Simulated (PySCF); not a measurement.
Several molecules and their computed UV-vis stick spectra, shuffled. Method used: PySCF 2.14.0, density-fitted response routines, TDDFT CAM-B3LYP/def2-SVPD, vertical, gas phase, core orbitals frozen in the response. Geometries: GFN2-xTB; one conformer of each isolated species. Triplets are in the Tamm–Dancoff approximation. Ions are computed without counter-ions or solvent.

A. `C[Si]1(F)OC(=O)C(=O)O1`
B. `CN1CCN(C)C1=O`
C. `CCO[C@@H](F)CC=O`
D. `C1CSCC[PH2+]1`
E. `Cc1nnc(C(F)(F)F)o1`

Lowest singlet levels (six at most, fewer where fewer were computed) with oscillator strengths:

1. 283 nm (f 0.000); 236 nm (f 0.000); 172 nm (f 0.052); 163 nm (f 0.159); 158 nm (f 0.000); 154 nm (f 0.004); T1 3.81 eV
2. 225 nm (f 0.001); 189 nm (f 0.277); 182 nm (f 0.013); 170 nm (f 0.000); 157 nm (f 0.032); 156 nm (f 0.002); T1 4.43 eV
3. 204 nm (f 0.000); 188 nm (f 0.080); 176 nm (f 0.001); 175 nm (f 0.125); 175 nm (f 0.014); 171 nm (f 0.036); T1 5.95 eV
4. 292 nm (f 0.000); 164 nm (f 0.002); 163 nm (f 0.013); 152 nm (f 0.047); 151 nm (f 0.056); 149 nm (f 0.012); T1 3.63 eV
5. 219 nm (f 0.001); 208 nm (f 0.003); 203 nm (f 0.003); 202 nm (f 0.008); 182 nm (f 0.016); 171 nm (f 0.013); T1 5.15 eV

Question: Which spectrum belongs to which structure?

Answer: 1 = A, 2 = E, 3 = B, 4 = C, 5 = D.
- A: S1 at 4.38 eV, HOMO→LUMO (97%); Löwdin shares by element: HOMO oxygen 62% or more, carbon 21% or more (atoms not listed hold the other 17%); LUMO carbon 43% or more, oxygen 39% or more (atoms not listed hold the other 18%); HOMO -10.22 and LUMO -1.32 eV; point group Cs, 3 of its 6 listed states under f = 0.0005.
- B: S1 at 6.07 eV, HOMO→LUMO (90%); Löwdin shares by element: HOMO nitrogen 61%, carbon 9% or more (atoms not listed hold the other 30%); LUMO carbon 47% or more (atoms not listed hold the other 53%); HOMO -7.91 and LUMO 1.13 eV; point group C2, 1 of its 6 listed states under f = 0.0005.
- C: S1 at 4.25 eV, HOMO→LUMO (97%); S1 has the pattern of n→π* at C=O; HOMO -9.15 and LUMO 0.18 eV.
- D: S1 at 5.65 eV, HOMO→LUMO+4 (82%); Löwdin shares by element: HOMO sulfur 71%, carbon 16% or more; LUMO (one of a set within 0.03 eV) phosphorus 33%, hydrogen 28% or more, carbon 7% or more (atoms not listed hold the other 32%); HOMO -12.11 and LUMO -3.48 eV; point group Cs.
- E: S1 at 5.52 eV, HOMO→LUMO (98%); Löwdin shares by element: HOMO (one of a set within 0.03 eV) nitrogen 81%, carbon 15% or more; LUMO carbon 37% or more, nitrogen 19% or more, oxygen 16% (atoms not listed hold the other 28%); HOMO -10.01 and LUMO -0.30 eV; point group Cs, 1 of its 6 listed states under f = 0.0005.
A and C have S1 within 0.14 eV of each other; their strongest listed levels stand at 7.61 eV (f 0.159) and 8.23 eV (f 0.056).
D and E have S1 within 0.14 eV of each other; their strongest listed levels stand at 6.79 eV (f 0.016) and 6.57 eV (f 0.277).

Timing: 5 timed runs behind this (TDDFT CAM-B3LYP/def2-SVPD; inputs of 12 to 18 atoms) needed 35 to 79 s of wall time each (median 57 s), on one thread of Arm Neoverse V1 or Arm Neoverse V2 (where recorded). Some hosts were shared, so the times are rough.
